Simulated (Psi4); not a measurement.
Someone meant to run MN15/3-21G in Psi4 on C₄H₁₀Cd, charge +1, doublet, geometry from GFN2-xTB (such geometries of metal compounds can be far from the true shape) (a state made from the parent by changing its charge; the spin is typed, not shown lowest) (all electrons, no relativity).

Here is a job for Psi4.
```
memory 2 GB

molecule mol {
1 2
Cd   -0.561247   -0.262609   -0.182826
C    -0.029129   -0.971702    1.926261
C     1.412635   -0.641024    2.153161
H    -0.237724   -2.041477    1.916783
H    -0.714713   -0.414699    2.566947
H     1.605860    0.435462    2.113534
H     2.076665   -1.176700    1.467848
H     1.682613   -0.967543    3.164518
C     0.209651    1.110028   -1.842718
C     1.356591    1.885549   -1.274661
H    -0.650682    1.726546   -2.104225
H     0.494693    0.424488   -2.642035
H     2.191287    1.241761   -0.980490
H     1.054216    2.528716   -0.442272
H     1.739157    2.551569   -2.057229
}

set {
  basis 6-311g**
  reference uks
  scf_type pk
}

energy('mn15')
print_variables()
```

It wrote (shortened):

```
Traceback (most recent call last):
  File "psi4", line 375, in <module>
  File "<string>", line 37, in <module>
  File "site-packages/psi4/driver/driver.py", line 533, in energy
  File "site-packages/psi4/driver/procrouting/proc.py", line 2760, in run_scf
  File "site-packages/psi4/driver/procrouting/proc.py", line 1934, in scf_helper
  File "site-packages/psi4/driver/p4util/python_helpers.py", line 229, in _core_wavefunction_build
  File "site-packages/psi4/driver/p4util/python_helpers.py", line 169, in _pybuild_basis
  File "site-packages/psi4/driver/qcdb/libmintsbasisset.py", line 722, in pyconstruct
  File "site-packages/psi4/driver/qcdb/libmintsbasisset.py", line 976, in construct

psi4.driver.qcdb.exceptions.BasisSetNotFound: BasisSet::construct: Unable to find a basis set for atom 1 for key BASIS among:
  Shell Entries: ['CD']
  Basis Sets: [('6-311G**', '6-311G**', None)]
  File Path: tmp2hwmmepe, tmp2hwmmepe, basis
  Input Blocks:

Printing out the relevant lines from the Psithon --> Python processed input file:
    ""","mol")
    core.IO.set_default_namespace("mol")
    core.set_global_option("BASIS", "6-311g**")
    core.set_global_option("REFERENCE", "uks")
    core.set_global_option("SCF_TYPE", "pk")
--> energy('mn15')
    print_variables()

!----------------------------------------------------------------------------------!
!                                                                                  !
!  BasisSet::construct: Unable to find a basis set for atom 1 for key BASIS among: !
!   Shell Entries: ['CD']                                                          !
!   Basis Sets: [('6-311G**', '6-311G**', None)]                                   !
!   File Path: tmp2hwmmepe,      !
!     tmp2hwmmepe,               !
!     basis                                          !
!   Input Blocks:                                                                  !
!                                                                                  !
!----------------------------------------------------------------------------------!

QcdbException BasisSetNotFound: BasisSet::construct: Unable to find a basis set for atom 1 for key BASIS among:
  Shell Entries: ['CD']
  Basis Sets: [('6-311G**', '6-311G**', None)]
  File Path: tmp2hwmmepe, tmp2hwmmepe, basis
  Input Blocks:
```

Task: What went wrong, and how is it mended?

Result: 6-311G** has no functions for one of the elements. The program stops before any SCF cycle: `psi4.driver.qcdb.exceptions.BasisSetNotFound: BasisSet::construct: Unable to find a basis set for atom 1 for key BASIS among:`. Mend: use a set that covers all elements, such as 3-21G.
```diff
 set {
-  basis 6-311g**
+  basis 3-21g
   reference uks
```
The mended run converges to -5599.89873 Eh.
